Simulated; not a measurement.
Input:

```yaml
crystal:
  periodic: [false, false, false]
  atoms:
    - { symbol: Ge, position_ang: [0.0, 0.0, 0.0] }
    - { symbol: F, position_ang: [1.0779, 0.0, 1.5402] }
    - { symbol: H, position_ang: [1.6981, 0.0, 0.4233] }
    - { symbol: C, position_ang: [-0.9232, 1.5994, -0.6527] }
    - { symbol: H, position_ang: [-1.9758, 1.3458, -0.8971] }
    - { symbol: H, position_ang: [-0.9048, 2.384, 0.1322] }
    - { symbol: H, position_ang: [-0.4128, 1.976, -1.5636] }
    - { symbol: H, position_ang: [-0.73, -1.2648, -0.5162] }
basis:
  gaussian: { orbitals: def2-SVP }
hamiltonian:
  xc: pbe
relax:
  f_tol: 0.15
  max_steps: 25
  restrain:
    - { distance: [1, 2], at: 0.92, k: 30.0 }
    - { distance: [0, 1], at: 2.88, k: 30.0 }
    - { distance: [0, 2], at: 2.75, k: 30.0 }
output:
  orbitals: {}
```

Command:

```bash
$ dft run input.yaml --threads 2 --pin off --max-ram 3072MiB --backend cpu --events-out ev --progress --plain --runs-dir out
```

Hardware: 2 threads of Arm Neoverse V1, with other jobs on the host.

Problem. Roughly how long does this run take, and how much memory?

Solution. 20 s, with a peak of 0.12 GiB, for 16 ionic steps.
